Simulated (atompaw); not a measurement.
# Pseudopotential generation for dysprosium: PAW (atompaw), PBEsol, non-relativistic.

```
Element                 : Dy
Generator               : atompaw 4.2.0.5
Type                    : PAW
Functional              : PBEsol
Relativity              : non-relativistic
Frozen core             : [Kr] 4d10
Valence charge          : 20
Reference configuration : 4f10 5s2 5p6 5d0 6s0 6p0 (charge +2)
Partial waves           : 5s (bound): rc 1.90 bohr; 6s (bound, empty): rc 2.90 bohr; 5p (bound): rc 2.65 bohr; 6p (bound, empty): rc 2.90 bohr; 5d (bound, empty): rc 2.90 bohr; 5d channel at -0.6 Ry: rc 2.90 bohr; 4f (bound): rc 0.70 bohr; 4f channel at -0.2 Ry: rc 0.70 bohr
Local potential         : bessel scheme, radius 1.90 bohr
Core correction         : smooth core density matched at 2.80 bohr
Augmentation charge     : gaussian compensation charge, radius 2.20 bohr; PAW radius 2.90 bohr; waves and projectors: modrrkj vanderbiltortho
```

All-electron outer shells of the reference configuration (PBEsol, non-relativistic, ld1.x):

| shell | level (eV) | outermost node (bohr) | outermost maximum (bohr) |
| --- | --- | --- | --- |
| 4p | -288.41 | 0.29 | 0.53 |
| 4d | -168.21 | 0.26 | 0.53 |
| 5s | -55.52 | 0.67 | 1.25 |
| 5p | -37.88 | 0.70 | 1.36 |
| 4f | -20.49 | – | 0.53 |
| 5d | -13.90 | 0.76 | 1.89 |
| 6s | -13.27 | 1.67 | 3.23 |
| 6p | -9.70 | 1.91 | 3.85 |

Problem. Does this generation succeed?

Solution. No. atompaw 4.2.0.5 stopped with "atompaw: The overlap operator has at least one negative eigenvalue!": the overlap operator built from these waves and projectors is not positive definite.

The atompaw run behind this lasted 0.75 s of wall time on one thread (processor not recorded). The command was `atompaw < Dy.input > Dy.log`.
